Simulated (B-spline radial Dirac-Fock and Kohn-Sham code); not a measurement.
# X-ray lines that fill the 2p3/2 vacancy in Bh

System: atomic bohrium, configuration [Rn] 5f14 6d5 7s2 (predicted ground configuration).

The run's input, task.json:

```json
{"items": [{
  "Z": 107,
  "q": 0,
  "cfg": [[1, 0, 2], [2, 0, 2], [2, 1, 6], [3, 0, 2], [3, 1, 6], [3, 2, 10], [4, 0, 2], [4, 1, 6], [4, 2, 10], [4, 3, 14], [5, 0, 2], [5, 1, 6], [5, 2, 10], [5, 3, 14], [6, 0, 2], [6, 1, 6], [6, 2, 5], [7, 0, 2]],
  "A": 270,
  "rrms": 5.9733,
  "do": ["binding", "quiet", "decay"],
  "holes": ["K", "L1", "L2", "L3", "M1", "M2", "M3", "M4", "M5", "N1", "N2", "N3", "N4", "N5", "N6", "N7"]
}]}
```

Launch: `python xray_run.py task.json out`

Level of theory: independent-particle rates on relativistic LDA orbitals of the hole state (multipoles up to L = 3, Coulomb Auger matrix elements, transition energies from Dirac-Fock); a radial finite-basis atomic code.

```csv
line,multipole,energy (eV),rate (s⁻¹),share (%)
L3-M1,E1,15442.1,6.16e+14,5.61
L3-M2,E2,15926.1,8.31e+12,0.0757
L3-M3,E2,17921.6,7.92e+12,0.0722
L3-M4,E1,18656.7,8.08e+14,7.36
L3-M5,E1,19013.6,7.08e+15,64.5
L3-N1,E1,21912.5,1.60e+14,1.45
L3-N3,E2,22704.5,2.29e+12,0.0209
L3-N4,E1,23060.3,1.72e+14,1.56
L3-N5,E1,23155.4,1.61e+15,14.7
L3-N6,E2,23624.5,3.79e+12,0.0346
L3-N7,E2,23651.2,2.05e+13,0.186
L3-O1,E1,23818.3,4.58e+13,0.417
L3-O4,E1,24218.1,3.94e+13,0.359
L3-O5,E1,24240.5,3.71e+14,3.38
L3-P1,E1,24347.9,1.02e+13,0.0931
L3-O7,E2,24416.3,3.84e+12,0.0350
L3-P5,E1,24449.4,1.61e+13,0.147
```

The listed lines hold 99.9 % of the radiative rate. The radiative width is 7.22 eV in the length form and 7.34 eV in the velocity form; the two differ because the transition energies are not eigenvalue differences of the potential that gave the orbitals.

Values without a named source are computed, but for edge energies of neutral atoms, which are taken from tables.
